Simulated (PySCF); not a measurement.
An unknown is described by computed data only.

Formula: C3H9NSSi.

| Quantity | Value |
| --- | --- |
| Triplet | lowest triplet excitation (Tamm–Dancoff): 3.75 eV [TDA CAM-B3LYP/def2-SVPD] |
| 13C NMR | chemical shifts (computed TMS as zero) by class: 185.5 (1 C), 41.9 (1 C), 23.3 (1 C) ppm [GIAO PBE0/pcSseg-1] |
| UV, first state | lowest singlet excitation: 4.26 eV (291 nm, f = 0.004) [TDDFT CAM-B3LYP/def2-SVPD] |
| Rotational structure | rotational constants A, B, C: 4.653, 1.050, 0.958 GHz [GFN2-xTB] |
| UV, strongest line | among the 8 lowest singlet transitions: S6 at 7.14 eV (174 nm, f = 0.373) [TDDFT CAM-B3LYP/def2-SVPD] |
| NMR, other nuclei | isotropic shieldings of nuclei other than C and H, by class: -86 (1 N), 420 (1 Si), 576 (1 S) ppm [GIAO PBE0/pcSseg-1] |
| Dipole | 1.53 D [CAM-B3LYP/def2-SVPD] |
| Polarisability | 93.4 au [CAM-B3LYP/def2-SVPD] |

Gas-phase values; electronic properties from PySCF, density fitting. Levels stand in brackets. Isolated species at its GFN2-xTB geometry (one conformer only). NMR classes are plain means over equivalent atoms (diastereotopic ones count apart unless rotation or inversion swaps them), as if these changed places fast.

Q: Give a SMILES that accounts for the data.

A: Numbering: `[CH3:1]/[C:2]([CH2:3][SH:4])=[N:5]\[SiH3:6]`. Its formula, C3H9NSSi, gives 1 degree of unsaturation: 0 rings and 1 π bond in the structure found. 3 carbons fall into 3 classes; from least to most shielded: C=N carbon [C2] (185.5 ppm), sp3 carbon bound to sulfur [C3] (41.9 ppm), methyl carbon [C1] (23.3 ppm). The other shieldings belong to: -86 ppm, C=N nitrogen [N5]; 420 ppm, SiH3 silicon [Si6]; 576 ppm, thiol sulfur [S4]. The optimised geometry has point group C1 and is an asymmetric top. Structure: `C/C(CS)=N\[SiH3]`. Computed isomers that give other values at the same levels: `S[SiH2]NC1CC1` (13C chemical shifts (computed TMS as zero) by class: 25.6 (1 C), 10.9 (2 C) ppm); `[H]/N=C\CCS[SiH3]` (13C chemical shifts (computed TMS as zero) by class: 174.5 (1 C), 50.2 (1 C), 31.8 (1 C) ppm); `C/N=C\[SiH2]SC` (smallest rotational constant: 1.046 GHz; this holds for the one conformer computed). The assignments are read from this structure; whether some other isomer fits the data as well wasn't checked.

Shape of the structure used: `[CH3:1]/[C:2]([CH2:3][SH:4])=[N:5]\[SiH3:6]`: C1–C2–C3–S4 77°, H–S4–C3–C2 60°.

Wall-clock times with 15 atoms in the input: TDDFT CAM-B3LYP/def2-SVPD, 28 s; PBE0/pcSseg-1 NMR shielding (3 runs), 14 to 35 s each; TDDFT PBE0/def2-SVPD, 41 s. They ran on one thread of various Arm Neoverse and Intel Xeon processors (where recorded). Each time covers all that its run computed. Some hosts were shared with other jobs.
